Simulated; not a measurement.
Md XXIX, 73 electrons, occupied as [Xe] 4f14 5d5 (the NIST ground configuration). Calculated with a radial shooting solver on a logarithmic mesh with Libxc functionals: scalar-relativistic Kohn-Sham, PBE, spin-polarised, spherical densities, finite nucleus; open shells are filled with parallel spins first (spin-orbit coupling, left out, can overturn this in heavy ions); Fermi nuclear charge, rms radius 5.89 fm (estimated from 0.836 A^(1/3) + 0.57 fm).

Normalised radial functions P(r) = r R(r), r in bohr:

r	4f up	5s up
0.0007354	0.0000	0.1835
0.0009576	0.0000	0.2134
0.001247	0.0000	0.2455
0.001624	0.0000	0.2787
0.002114	0.0000	0.3106
0.002753	0.0000	0.3376
0.003585	0.0000	0.3541
0.004668	0.0000	0.3524
0.006078	0.0001	0.3225
0.007914	0.0003	0.2536
0.01031	0.0008	0.1367
0.01342	0.0019	-0.0295
0.01747	0.0048	-0.2288
0.02275	0.0119	-0.4175
0.02963	0.0283	-0.5194
0.03858	0.0647	-0.4421
0.05023	0.1405	-0.1323
0.06541	0.2858	0.3358
0.08517	0.5360	0.6987
0.1109	0.9098	0.6024
0.1433	1.3538	-0.0418
0.1865	1.7694	-0.8364
0.2429	1.9497	-0.9447
0.3163	1.7560	-0.0147
0.4118	1.2472	1.2287
0.5363	0.6661	1.6924
0.6983	0.2480	1.1801
0.9093	0.0576	0.4536
1.184	0.0072	0.0900
1.542	0.0004	0.0079
2.007	0.0000	0.0002

4f up: eigenvalue -1348.7 eV, 0 radial nodes, <r> = 0.295 bohr, 90 % of the charge inside 0.450 bohr. 5s up: eigenvalue -1171.3 eV, 4 radial nodes at r = 0.0129, 0.0544, 0.141, 0.317 bohr, <r> = 0.535 bohr, 90 % of the charge inside 0.747 bohr.

Run time: the run behind this needed 0.25 s of wall time on one thread (processor not recorded).
